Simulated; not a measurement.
`CC[O][SnH]([CH3])[F]` + `CC(C)(C)N` → `[CH3][SnH]([F])[NH]C(C)(C)C` + `CCO`  (ligand exchange at the Sn–O bond)

Program: an electronic-structure code. Geometries: PBE0-D4/def2-TZVP. ΔE: electronic, gas phase. CBS: MP2 limit from def2 TZ/QZ plus the TZ coupled-cluster correction, frozen cores. DFT in def2-TZVPP. B3LYP here is the variant with VWN-RPA as its local correlation; programs differ in this. Elements past krypton have def2 core potentials. For Sn outer-core shells are correlated without core-valence functions, which leaves a few kJ/mol of doubt a bond. One conformer a species, not always the lowest.

`CC[O][SnH]([CH3])[F]`:

Cartesian coordinates in Å:
```
C 1.557 1.500 1.106
C 0.119 1.620 0.648
O -0.545 0.377 0.570
Sn -0.080 -1.004 -0.728
C -1.783 -2.249 -0.847
F 0.077 -0.039 -2.391
H 2.164 0.951 0.381
H 1.614 0.980 2.065
H 2.005 2.491 1.224
H 0.077 2.143 -0.316
H -0.446 2.227 1.365
H 1.480 -1.644 -0.476
H -2.292 -2.235 0.116
H -1.504 -3.270 -1.104
H -2.444 -1.845 -1.614
```

`CC(C)(C)N`:

Z-matrix (Å, degrees):
```
C
C 1 1.523
H 1 1.092 2 111.0
H 1 1.092 2 110.3 3 -120.7
H 1 1.094 2 110.8 3 119.7
C 2 1.523 1 110.0 3 61.6
C 2 1.530 1 109.8 3 -59.2
N 2 1.464 1 107.4 3 178.2
H 6 1.092 2 110.3 1 59.1
H 6 1.094 2 110.8 1 178.8
H 6 1.092 2 111.0 1 -61.6
H 7 1.094 2 110.6 1 -179.3
H 7 1.094 2 111.7 1 60.5
H 7 1.094 2 110.6 1 -59.7
H 8 1.014 2 110.0 1 179.4
H 8 1.014 2 110.0 1 62.3
```

`[CH3][SnH]([F])[NH]C(C)(C)C`:

Cartesian coordinates in Å:
```
C 3.239 -0.293 0.777
Sn 1.351 0.352 1.494
F 1.229 -0.316 3.304
N -0.156 -0.677 0.628
C -0.983 -0.105 -0.433
C -0.056 0.507 -1.477
C -1.947 0.962 0.089
C -1.778 -1.242 -1.068
H 3.261 -1.382 0.794
H 3.385 0.054 -0.247
H 4.035 0.100 1.409
H 1.135 2.048 1.617
H -0.729 -1.121 1.337
H -0.623 0.890 -2.328
H 0.504 1.356 -1.065
H 0.655 -0.238 -1.841
H -2.609 0.538 0.848
H -1.401 1.792 0.546
H -2.570 1.369 -0.713
H -1.102 -2.006 -1.457
H -2.407 -0.877 -1.885
H -2.431 -1.712 -0.328
```

`CCO`:

```xyz
9

C     0.731    0.227    0.497
C    -0.223   -0.116   -0.626
O    -1.369   -0.812   -0.179
H     1.627    0.719    0.109
H     1.036   -0.675    1.033
H     0.265    0.909    1.216
H     0.262   -0.782   -1.344
H    -0.508    0.794   -1.172
H    -1.821   -0.263    0.466
```

| level | ΔE (kJ/mol) | difference from CCSD(T)/CBS |
| --- | --- | --- |
| PBE-D4 | 28.9 | 2.6 |
| r2SCAN-D4 | 32.4 | 6.1 |
| PBE0-D4 | 26.7 | 0.4 |
| B3LYP-D4 | 30.9 | 4.6 |
| ωB97X-V | 30.7 | 4.4 |
| ωB97M-V | 28.6 | 2.3 |
| B2PLYP | 34.3 | 8.0 |
| PBE | 33.9 | 7.6 |
| r2SCAN | 34.2 | 7.9 |
| PBE0 | 31.4 | 5.1 |
| B3LYP | 38.6 | 12.3 |
| HF/def2-TZVPP | 39.8 | 13.5 |
| MP2/def2-TZVPP | 23.3 | -3.0 |
| SCS-MP2/def2-TZVPP | 27.2 | 0.9 |
| CCSD/def2-TZVPP | 26.9 | 0.6 |
| CCSD(T)/def2-TZVPP | 25.4 | -0.9 |
| HF/def2-QZVPP | 41.1 | 14.8 |
| MP2/def2-QZVPP | 24.3 | -2.0 |
| SCS-MP2/def2-QZVPP | 28.0 | 1.7 |
| HF/CBS(def2) | 41.2 | 14.9 |
| MP2/CBS(def2) | 24.2 | -2.1 |
| CCSD/CBS(def2) | 27.8 | 1.5 |
| CCSD(T)/CBS | 26.3 | 0 |

Largest T1 diagnostic among the species: 0.013.

The D4 term adds −7.7 kJ/mol with B3LYP and −4.7 kJ/mol with PBE0; it sums over pairs of atoms, weighted by their polarisabilities, and B3LYP, whose exchange is more repulsive, gets the larger term. In def2-TZVPP, CCSD(T) changes the Hartree–Fock value by −14.4 kJ/mol (the triples alone add −1.5 kJ/mol) and MP2 changes it by −16.5 kJ/mol.

CCSD(T)/CBS has its own doubt, a few kJ/mol and more with outer-core shells, so smaller differences from it don't rank the levels.

Wall-clock times of runs on species here (9 to 22 atoms): PBE-D4/def2-TZVPP single point (4 runs), 2.1 to 6.5 s each on 2 to 6 threads, plus one NVIDIA H100 GPU for 2 of the runs; B97M-V/def2-TZVPP single point (3 runs), 4.1 to 14 s each on 2 to 6 threads, plus one NVIDIA H100 GPU for one of the runs; B3LYP-D4/def2-TZVPP single point (4 runs), 2.5 to 11 s each on 2 to 6 threads, plus one NVIDIA H100 GPU for 2 of the runs; wB97M-V/def2-TZVPP single point (4 runs), 7 to 19 s each on 2 to 6 threads, plus one NVIDIA H100 GPU for 2 of the runs; CCSD(T)/def2-TZVPP single point (4 runs), 28 s to 10 min each on 2 to 6 threads, plus one NVIDIA H100 GPU for 2 of the runs; PBE0-D4/def2-TZVP vibrational analysis (2 runs), 63 s to 5.1 min each on 2 to 4 threads. The processor was AMD EPYC 7R13 (where recorded). Some hosts and some GPUs were shared with other jobs. The program was a development build.
